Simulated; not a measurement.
Reactions of C2H9BSSi, SMILES `CBS[SiH2]C`.

Program: an electronic-structure code. Geometries: PBE0-D4/def2-TZVP. ΔE: electronic, gas phase. CBS: MP2 limit from def2 TZ/QZ plus the TZ coupled-cluster correction, frozen cores. This one scheme is used for every species. DFT in def2-TZVPP. For Se outer-core shells are correlated without core-valence functions, which leaves a few kJ/mol of doubt a bond. Scalar relativity is left out up to krypton. Each species was taken in one conformer, which may not be the lowest.

| reaction | r2SCAN-D4 (kcal/mol) | HF/CBS(def2) (kcal/mol) |
| --- | --- | --- |
| `CBS[SiH2]C` + `N=C[SeH]` → `C[Se]C=N` + `CBS[SiH3]` | 11.6 | 10.5 |
| `CBS[SiH2]C` + `CBN` → `CBN[SiH2]C` + `CBS` | 4.0 | 1.2 |
| `CBS[SiH2]C` + `C=CS` → `C=CS[SiH2]C` + `CBS` | -0.6 | -1.0 |
| `CBS[SiH2]C` + `NCF` → `C[SiH2]NCF` + `CBS` | 3.5 | 0.9 |
| `CBS[SiH2]C` + `[F][Al]([F])[SH]` → `C[S][Al]([F])[F]` + `CBS[SiH3]` | 16.5 | 14.9 |
| `CBS[SiH2]C` + `CNP` → `CN(C)P` + `BS[SiH2]C` | 17.7 | 16.6 |
| `CBS[SiH2]C` + `FC(F)F` → `C[SiH2]C(F)(F)F` + `CBS` | 19.0 | 20.8 |
| `CBS[SiH2]C` + `OB(O)O` → `C[SiH2]OB(O)O` + `CBS` | -9.3 | -14.6 |
| `CBS[SiH2]C` + `O[SiH2]N[SiH](O)F` → `CN([SiH2]O)[SiH](O)F` + `BS[SiH2]C` | 23.3 | 23.4 |
| `CBS[SiH2]C` + `BN[SiH](C)C` → `BN([SiH2]C)[SiH](C)C` + `CBS` | 3.0 | 1.9 |

(1) Give the CCSD(T)/CBS values in the same order. (Best estimate.)

Largest T1 diagnostic: 0.013, for `BS[SiH2]C`.

Results:

(1) Computed: 11.1, 3.3, -0.6, 3.1, 16.3, 16.7, 20.1, -9.5, 22.7, 1.8 kcal/mol.

Wall-clock times of runs on species here (5 to 21 atoms): PBE0-D4/def2-TZVPP single point (24 runs), 0.65 to 14 s each on 2 to 4 threads, plus one NVIDIA H100 GPU for 4 of the runs; PBE0-D4/def2-TZVP vibrational analysis (18 runs), 11 s to 4.5 min each on 2 to 4 threads. They ran on various AMD EPYC, Arm Neoverse and Intel Xeon processors (where recorded). Some hosts and some GPUs were shared, so the times are rough. The program was a development build.
